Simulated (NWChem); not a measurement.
Molecule: C3H2N2O; SMILES N#C/C=N/C=O

```xyz
8

N     -0.0639     2.9512     0.1676
C     -0.1361     1.8043     0.0249
C     -0.2716     0.3862    -0.1860
N      0.6410    -0.4180     0.1726
C      0.4328    -1.7955     0.0239
O     -0.5093    -2.3868     0.4705
H     -1.2103     0.0594    -0.6690
H      1.2801    -2.2902    -0.5032
```
Atoms are numbered in this order, from 1.

Computed with NWChem. The geometry was optimised at PBE0/def2-SVP. Level: PBE0/def2-SVP with SMD (1 M gas to 1 M solution), gas-phase geometry.

Problem. Predict the results for solvent toluene. Quantities: solvation free energy (kcal/mol); cavity-dispersion-structure term (kcal/mol); dipole in solution (D).

Solution. 
```
Item                                         Result
-------------------------------------------  ------
solvation free energy (kcal/mol)               -4.4
cavity-dispersion-structure term (kcal/mol)     0.2
dipole in solution (D)                         2.82
```
